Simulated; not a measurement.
Problem. Name a neutral molecule of B, C, N, O and H with LUMO energy (ωB97M-V/def2-TZVPP) between 0.20 and 0.50 eV and HOMO–LUMO gap (PBE0/def2-TZVPP) between 5.95 and 6.25 eV (PBE0-D4/def2-TZVP geometry).

Solution. `N=CBO` (0.33 eV, 6.09 eV); `BC(=O)N=C` (0.27 eV, 6.19 eV); `B1C=NCO1` (0.38 eV, 6.23 eV); `BCO/C=N/C` (0.45 eV, 5.97 eV). Other molecules can fit too; these were computed, each in one conformer that needn't be the lowest.

Wall times of runs on species here: PBE0-D4/def2-TZVP vibrational analysis (3 runs), 78 s to 2.4 min each. They ran on 2 threads of Arm Neoverse V1 or Arm Neoverse V2. Shared hosts; development build.
